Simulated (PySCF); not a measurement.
C6H7N.
Structure used (GFN2-xTB), in Å, numbered top down from 1:
```
atom  x, y, z in Å
C1    -2.624    0.643    0.179
C2    -1.683   -0.075    0.360
C3    -0.525   -0.929    0.530
C4     0.483   -0.730   -0.608
C5     1.077    0.685   -0.587
C6     1.876    0.887    0.594
N7     2.508    1.018    1.537
H8    -3.459    1.262    0.041
H9    -0.857   -1.972    0.549
H10   -0.049   -0.704    1.489
H11    1.285   -1.466   -0.511
H12   -0.015   -0.887   -1.567
H13    1.712    0.845   -1.463
H14    0.271    1.424   -0.596
```

Method used: PBE0/pcSseg-1 in PySCF (dipole) on a GFN2-xTB geometry, gas phase.

Masses are those of the commonest isotopes; rigid-rotor values at the optimised geometry. The values belong to one conformer with, in the numbering `[CH:1]#[C:2][CH2:3][CH2:4][CH2:5][C:6]#[N:7]`, C2–C3–C4–C5 65°, C3–C4–C5–C6 66°.

(1) What are A, B and C (MHz)?

(2) What kind of rotor is it?

(3) Is it planar, by Δ = Ic − Ia − Ib?

(4) Give the other two planar moments, Paa and Pbb, and the rms extents of the mass along the axes.

(5) Where do the levels up to J = 5 lie, in MHz?

(6) Which types of transition are allowed, and where do some lines up to J = 4 fall?

(7) Estimate the classical rotational partition function at 10 K, 25 K and 50 K.

Answers

(1) Ia = 99.45, Ib = 332.05, Ic = 354.36 u·Å²; 505379 MHz·u·Å²/I gives A = 5081, B = 1522, C = 1426 MHz.

(2) A near-prolate asymmetric top; Ray's κ = -0.948.

(3) Not planar: Δ = Ic − Ia − Ib = -77.15 u·Å². For a rigid frame Δ = −2 Σ m c², so Σ m c² = 38.57 u·Å² lies off the ab plane: 11.54 from hydrogen and 27.03 from heavier atoms. The atom farthest from that plane is 1.73 Å away.

(4) Paa = Σ m a² = (Ib + Ic − Ia)/2 = 293.48 and Pbb = Σ m b² = (Ia + Ic − Ib)/2 = 60.88 u·Å². With the mass M = 93.06 u, the rms extents √(P/M) along a, b and c are 1.78, 0.81, 0.64 Å.

(5) Above 0(0,0):
J = 1: 1(0,1) 2948, 1(1,1) 6508, 1(1,0) 6603
J = 2: 2(0,2) 8843, 2(1,2) 12308, 2(1,1) 12596, 2(2,1) 23274, 2(2,0) 23276
J = 3: 3(0,3) 17679, 3(1,3) 21008, 3(1,2) 21583, 3(2,2) 32119, 3(2,1) 32128, 3(3,1) 50157, 3(3,0) 50157
J = 4: 4(0,4) 29453, 4(1,4) 32605, 4(1,3) 33563, 4(2,3) 43910, 4(2,2) 43938, 4(3,2) 61953, 4(3,1) 61953, 4(4,1) 87202, 4(4,0) 87202
J = 5: 5(0,5) 44156, 5(1,5) 47098, 5(1,4) 48535, 5(2,4) 58646, 5(2,3) 58713, 5(3,3) 76700, 5(3,2) 76701, 5(4,2) 101947, 5(4,1) 101947, 5(5,1) 134409, 5(5,0) 134409
The levels of one J sum to (2J + 1)J(J + 1)(A + B + C)/3.

(6) The dipole components are |μa| = 2.43 D, |μb| = 2.34 D, |μc| = 1.70 D. The squared components, which scale the intensities, stand as 1.00 : 0.93 : 0.49 (a : b : c). Some lines, for components of 0.1 D or more:

| type | branch | J(Ka,Kc) | MHz | lower level (cm⁻¹) |
| --- | --- | --- | --- | --- |
| b | R | 4(1,3) ← 3(2,2) | 1444 | 1.071 |
| c | Q | 4(1,4) ← 4(0,4) | 3152 | 0.982 |
| c | Q | 1(1,1) ← 1(0,1) | 3560 | 0.098 |
| b | Q | 1(1,0) ← 1(0,1) | 3655 | 0.098 |
| b | Q | 2(1,1) ← 2(0,2) | 3753 | 0.295 |
| c | R | 1(1,0) ← 0(0,0) | 6603 | 0.000 |
| a | R | 3(1,3) ← 2(1,2) | 8700 | 0.411 |
| b | Q | 4(2,2) ← 4(1,3) | 10375 | 1.120 |
| b | Q | 4(2,3) ← 4(1,4) | 11305 | 1.088 |
| a | R | 4(2,2) ← 3(2,1) | 11810 | 1.072 |
| b | Q | 3(3,0) ← 3(2,1) | 18029 | 1.072 |
| b | R | 3(3,1) ← 2(2,0) | 26881 | 0.776 |

(7) Point group C1, symmetry number σ = 1; q = (√π/σ)·√((kT/h)³/(ABC)), k/h = 20836.6 MHz/K: 1610 at 10 K, 6350 at 25 K, 17900 at 50 K.

Not checked by GFN2-xTB frequencies. Constants of a rigid frame at the computed geometry: no zero-point averaging, no centrifugal distortion. Quadrupole hyperfine structure (14N) is left out.

On Arm Neoverse V1, one thread, shared host, this took 18 s wall. This is the PBE0/pcSseg-1 job that gave the dipole, with the shieldings it also computed.
